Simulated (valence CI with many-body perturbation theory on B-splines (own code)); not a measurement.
Forbidden lines of Bh²⁶⁺

Level of theory: valence CI with perturbative core correlation (CI+MBPT): three valence electrons over a frozen Dirac-Fock core [Xe] 4f14 5d10, a basis of 8 s, 8 p, 9 d, 9 f, 6 g, 3 h, 2 i functions for each j, with the one-electron correlation potential Σ1 (screened to all orders), the two-electron term Σ2, the three-electron term Σ3, Breit, model QED; selected single and double excitations, second order for the rest (own B-spline code, finite nucleus).

No measured spectrum was set against this ion. As an estimate, large intervals hold to a few tenths of a per cent, small ones and those within an open d or f shell to about a per cent. Core correlation moves these levels by up to 8100 cm⁻¹, and in measured spectra 5 to 20 % of such shifts remained as error; rates that hang on mixing are uncertain with them. The start configuration was taken from a lighter ion of the sequence.

Lines 51 to 76 of 76 in falling wavelength, among levels below 177600 cm⁻¹, chosen from the decays that carry over 1 % of a level's rate. Wavelengths and rates use the calculated energies. Weak lines are less certain than strong ones. Lines between different terms over intervals too small for the method are left out, as are lines whose strength nearly cancels. Where a level lies close to another of its J and parity, the split of strength between their lines is uncertain. The highest levels of a list are the least certain.

Levels are named by their leading jj configuration (3d3/2^4 stands for four electrons in 3d with j = 3/2), which in mixed levels can hold well under half, so a name can repeat and another be missing. Letters in brackets count levels of one name in rising energy.

| λ vac (nm) | Upper | Lower | Type | A (s⁻¹) | Branch % |
| --- | --- | --- | --- | --- | --- |
| 182.4 | (5f7/2^2 6s) J=9/2 | (5f5/2 5f7/2 6s) J=9/2 [a] | M1 | 4.22e+02 | 2.5 |
| 180.2 | (5f5/2^2 5f7/2) J=9/2 [a] | (5f5/2^3) J=9/2 | M1 | 1.55e+03 | 36.7 |
| 178.1 | (5f7/2^2 6s) J=11/2 | (5f5/2 5f7/2 6s) J=9/2 [b] | M1 | 9.19e+02 | 3.3 |
| 176.9 | (5f5/2 5f7/2^2) J=11/2 [a] | (5f5/2^2 5f7/2) J=9/2 [a] | M1 | 1.24e+03 | 14.0 |
| 175.0 | (5f5/2 5f7/2^2) J=5/2 [a] | (5f5/2^2 5f7/2) J=7/2 [a] | M1 | 5.41e+02 | 1.1 |
| 172.4 | (5f7/2^2 6s) J=9/2 | (5f5/2 5f7/2 6s) J=11/2 [a] | M1 | 1.83e+02 | 1.1 |
| 172.0 | (5f5/2 5f7/2^2) J=5/2 [a] | (5f5/2^2 5f7/2) J=3/2 [a] | M1 | 6.71e+02 | 1.4 |
| 171.8 | (5f7/2^3) J=3/2 | (5f5/2 5f7/2^2) J=3/2 [a] | M1 | 2.54e+03 | 2.4 |
| 171.2 | (5f7/2^3) J=15/2 | (5f5/2 5f7/2^2) J=13/2 [a] | M1 | 2.98e+03 | 21.9 |
| 169.6 | (5f5/2 5f7/2 6s) J=5/2 [b] | (5f5/2^2 6s) J=5/2 | M1 | 1.22e+03 | 43.6 |
| 168.0 | (5f5/2^2 5f7/2) J=1/2 | (5f5/2^3) J=3/2 | M1 | 1.19e+03 | 6.6 |
| 167.3 | (5f5/2^2 5f7/2) J=5/2 [b] | (5f5/2^3) J=3/2 | M1 | 6.82e+02 | 7.9 |
| 167.2 | (5f7/2^2 6s) J=13/2 | (5f5/2 5f7/2 6s) J=11/2 [a] | M1 | 1.97e+03 | 24.0 |
| 165.7 | (5f5/2 5f7/2^2) J=17/2 | (5f5/2^2 5f7/2) J=15/2 | M1 | 9.78e+02 | 91.3 |
| 161.0 | (5f5/2 5f7/2 6s) J=9/2 [b] | (5f5/2^2 6s) J=7/2 | M1 | 8.48e+02 | 4.9 |
| 157.9 | (5f7/2^2 6s) J=7/2 | (5f5/2 5f7/2 6s) J=7/2 [a] | M1 | 7.57e+02 | 1.4 |
| 155.3 | (5f5/2^2 5f7/2) J=7/2 [a] | (5f5/2^3) J=9/2 | M1 | 1.32e+02 | 1.2 |
| 152.9 | (5f5/2 5f7/2 6s) J=3/2 [a] | (5f5/2^2 6s) J=3/2 | M1 | 9.52e+02 | 3.7 |
| 152.7 | (5f5/2 5f7/2^2) J=9/2 [a] | (5f5/2^2 5f7/2) J=11/2 [a] | M1 | 4.29e+02 | 1.6 |
| 152.4 | (5f7/2^2 6s) J=11/2 | (5f5/2 5f7/2 6s) J=9/2 [a] | M1 | 1.71e+03 | 6.1 |
| 151.5 | (5f5/2^2 5f7/2) J=7/2 [b] | (5f5/2^3) J=9/2 | M1 | 2.30e+02 | 2.4 |
| 150.5 | (5f5/2 5f7/2 6s) J=7/2 [b] | (5f5/2^2 6s) J=7/2 | M1 | 6.10e+02 | 2.0 |
| 148.5 | (5f5/2^2 5f7/2) J=5/2 [b] | (5f5/2 6s^2) J=5/2 | M1 | 1.93e+02 | 2.3 |
| 144.4 | (5f5/2 5f7/2^2) J=13/2 [b] | (5f5/2^2 5f7/2) J=13/2 | M1 | 4.48e+02 | 1.4 |
| 142.4 | (5f5/2 5f7/2^2) J=11/2 [a] | (5f5/2^2 5f7/2) J=11/2 [a] | M1 | 4.53e+02 | 5.1 |
| 134.0 | (5f5/2 5f7/2 6s) J=11/2 [b] | (5f5/2^2 6s) J=9/2 | M1 | 6.05e+01 | 1.6 |

Time and hardware: the run behind this took 3.4 min of wall time on one thread of Intel Xeon Platinum 8375C (Ice Lake). The host was shared, so the time is rough.
